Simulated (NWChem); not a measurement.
Molecule: Al$_{2}$H$_{6}$O$_{6}$; SMILES of its parts [OH][Al]([OH])[OH].[OH][Al]([OH])[OH]

```xyz
14

Al     0.1090     1.4297     0.0000
Al    -0.1090    -1.4297     0.0000
O      0.0000     0.0000     1.1791
H      0.0000     0.0000     2.1420
O      1.6727     2.1443     0.0000
H      1.7209     3.1080     0.0000
O     -1.2179     2.5240     0.0000
H     -2.1284     2.2066     0.0000
O      0.0000     0.0000    -1.1791
H      0.0000     0.0000    -2.1420
O      1.2179    -2.5240     0.0000
H      2.1284    -2.2066     0.0000
O     -1.6727    -2.1443     0.0000
H     -1.7209    -3.1080     0.0000
```
Atoms are numbered in this order, from 1.

This is a stationary point of B3LYP/6-31G* (spherical d) (NWChem), point group C2h. 

Question: Is it a minimum? If not, what does it relax to?

Answer: No. It has an imaginary frequency of 222i cm⁻¹. Following that mode (on a finer grid) lowers the energy by 0.9 kcal/mol and ends, with real frequencies alone, at point group Ci:
```xyz
14

Al     0.0922     1.4097     0.0144
Al    -0.0922    -1.4097    -0.0144
O      0.0465    -0.0200     1.2143
H     -0.4989    -0.0038     2.0128
O      1.6550     2.1060    -0.1430
H      1.7388     3.0637    -0.0636
O     -1.2520     2.4672     0.1894
H     -2.1318     2.2249    -0.1220
O     -0.0465     0.0200    -1.2143
H      0.4989     0.0038    -2.0128
O      1.2520    -2.4672    -0.1894
H      2.1318    -2.2249     0.1220
O     -1.6550    -2.1060     0.1430
H     -1.7388    -3.0637     0.0636
```
